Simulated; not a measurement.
`[SiH3]OCCS`, relaxed with RKS PBE-D4/def2-SVP from a rough embedded geometry. The force threshold is 0.03 eV/Å; the program also tests the step.

Total charge 0; spin multiplicity 1.

Start:

```xyz
13

Si   -2.262    0.475    0.300
O    -0.977   -0.295   -0.324
C     0.313    0.039    0.154
C     1.396   -0.935   -0.490
S     3.043   -0.551    0.001
H    -2.341    0.319    1.765
H    -2.056    1.973    0.057
H    -3.480    0.069   -0.344
H     0.350   -0.144    1.305
H     0.554    1.060   -0.023
H     1.251   -0.783   -1.591
H     1.110   -1.957   -0.274
H     3.099    0.731   -0.536
```

```
step  energy (eV)  largest force (eV/Å)  largest move (Å)
   1  -22941.5511                 3.384             0.000
   2  -22941.8760                 1.337             0.062
   3  -22941.9547                 0.269             0.069
   4  -22941.9580                 0.182             0.052
   5  -22941.9619                 0.040             0.033
   6  -22941.9621                 0.010             0.011
```

End:

```xyz
13

Si   -2.315    0.534    0.325
O    -0.953   -0.269   -0.253
C     0.361    0.035    0.191
C     1.344   -0.877   -0.536
S     3.074   -0.630    0.001
H    -2.466    0.344    1.814
H    -2.229    2.014    0.041
H    -3.483   -0.066   -0.396
H     0.469   -0.114    1.292
H     0.619    1.102   -0.018
H     1.249   -0.756   -1.634
H     1.111   -1.937   -0.304
H     3.219    0.619   -0.525
```

Run time 11 s (4 threads of a server CPU on a shared host); peak host memory 0.16 GiB.
